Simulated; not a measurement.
Values are calculated unless marked as measured or tabulated.
Tb IV, 62 electrons, occupied as [Kr] 4d10 4f8 5s1.5 5p6 5d0.5 (fractional occupations, a model configuration). Code: a radial shooting solver on a logarithmic mesh with Libxc functionals. Model: scalar-relativistic Kohn-Sham, TASK exchange with Perdew-Wang LDA correlation, spin-polarised, spherical densities, finite nucleus; open shells are filled with parallel spins first (spin-orbit coupling, left out, can overturn this in heavy ions); meta-GGA in the generalised Kohn-Sham scheme; Fermi nuclear charge, rms radius 5.06 fm.

Local quantities along the radius. ELF = 1/(1 + alpha^2) is the electron localisation function; alpha = (tau - tau_W)/tau_unif compares the Pauli kinetic energy density with that of the uniform gas (summed over spins). tau is taken from the large components.

r (bohr)	ELF	alpha
0.001905	0.999	0.02687
0.002561	0.999	0.03017
0.00347	0.999	0.03588
0.004703	0.998	0.04578
0.006323	0.996	0.06323
0.00857	0.990	0.09851
0.01161	0.970	0.1762
0.01562	0.887	0.3568
0.02116	0.617	0.7882
0.02845	0.350	1.363
0.03856	0.399	1.228
0.05226	0.662	0.7146
0.07026	0.736	0.5990
0.09523	0.494	1.012
0.1291	0.358	1.340
0.1735	0.655	0.7262
0.2352	0.703	0.6496
0.3162	0.267	1.658
0.4285	0.496	1.008
0.5807	0.725	0.6164
0.7807	0.479	1.042
1.058	0.340	1.393
1.423	0.596	0.8229
1.928	0.549	0.9064
2.613	0.140	2.474
3.513	0.006	12.36
4.761	0.000	56.92
6.453	0.000	407.9

On this mesh the ELF has minima near r = 0.033, 0.13, 0.37, 0.91 bohr, which separate the shells, and maxima near 0.070 (0.74), 0.20 (0.74), 0.58 (0.72), 1.7 (0.63).

The run behind this took 0.49 s of wall time on one thread (processor not recorded).
